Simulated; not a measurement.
The table gives one normalised radial function P(r) = r R(r) of Md73+ in [Ar] 3d10 (r in bohr). Calculated with a radial shooting solver on a logarithmic mesh with Libxc functionals: scalar-relativistic Kohn-Sham, PBE, spin-unpolarised, spherical densities, point nucleus.

r              P
0.001452   0.9353
0.001802   1.0296
0.002236   1.1183
0.002775   1.1936
0.003444   1.2445
0.004274   1.2566
0.005263   1.2150
0.006531   1.0967
0.008106   0.8816
0.01006    0.5532
0.01249    0.1075
0.0155    -0.4363
0.01923   -1.0226
0.02368   -1.5320
0.02939   -1.8609
0.03648   -1.8195
0.04527   -1.2765
0.05618   -0.2252
0.06973    1.1375
0.08654    2.4120
0.1066     3.1259
0.1322     3.0732
0.1641     2.3302
0.2037     1.3439
0.2528     0.5672
0.3138     0.1652
0.3894     0.0306

Which n and l does it have? It may be an empty orbital.

Answer. n = 3, l = 0: the number of nodes gives n - l - 1 = 2, the rise at small r (about r^(l+1), flatter next to the nucleus through relativity) gives l, and the extent must fit the shell. The curve is that of 3s. 3s: eigenvalue -12170.1 eV, 2 radial nodes at r = 0.0131, 0.0584 bohr, <r> = 0.125 bohr, 90 % of the charge inside 0.184 bohr.

Time and hardware: the run behind this took 0.09 s of wall time on one thread (processor not recorded).
